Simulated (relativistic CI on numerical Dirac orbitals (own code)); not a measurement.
Radial parameters of Ds CVIII

These numbers are calculated, not measured: Dirac-Coulomb-Breit CI, orbitals from a KLI potential per configuration, model QED, unscaled Slater integrals (own radial code, finite nucleus).

Slater integrals F^k, G^k are unscaled and averaged over j, outside the closed core 1s2; ζ comes from projecting the Hamiltonian with its Breit term on Σ l·s of the shell.

- 2p: ζ(2p) = 5.6866e+07 cm⁻¹; <r>(2p) = 0.03918, <r^2>(2p) = 0.001934 (bohr units).
- 3p: ζ(3p) = 1.7005e+07 cm⁻¹; <r>(3p) = 0.1014, <r^2>(3p) = 0.01213 (bohr units).
- 3d: ζ(3d) = 2.2005e+06 cm⁻¹; <r>(3d) = 0.09217, <r^2>(3d) = 0.009792 (bohr units).

Averages of the first 10 configurations, taken without configuration mixing, which lowers the lowest level and can move excited configurations by several eV; other configurations of the list can lie among them:

```csv
Configuration,Parity,States,Average energy above the lowest level (eV)
2s,even,2,0.4
2p,odd,6,7359.6
3s,even,2,30367.7
3p,odd,6,32544.8
3d,even,10,34013.3
4s,even,2,40455.1
4p,odd,6,41352.1
4d,even,10,41965.5
4f,odd,14,42159.0
5s,even,2,44916.4
```

Timing: the calculation behind this took 0.57 s on one thread (processor not recorded).
